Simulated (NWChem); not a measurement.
Species: BPH₆; SMILES of its parts B.P

```xyz
8

B      0.0000     0.0000    -1.3695
H      0.7676     0.9130    -1.6602
H      0.4069    -1.1213    -1.6602
H     -1.1745     0.2083    -1.6602
P      0.0000     0.0000     0.5524
H      1.2365    -0.2192     1.2353
H     -0.8081    -0.9612     1.2353
H     -0.4284     1.1804     1.2353
```
Atoms are numbered in this order, from 1.

Structure relaxed at the PBE-D3(BJ)/def2-SVP level.

### Question
Give the principal values of the shielding tensors (ppm) of B1, P5 from PBE0/6-311G** (spherical d), GIAO (NWChem), with their diamagnetic and paramagnetic parts as GIAO splits them.

### Answer
```
atom    σ11    σ22    σ33  isotropic  diamagnetic  paramagnetic
----  -----  -----  -----  ---------  -----------  ------------
B1    151.5  152.7  152.7      152.3        193.9         -41.6
P5    417.3  417.3  519.2      451.2        967.0        -515.8
```
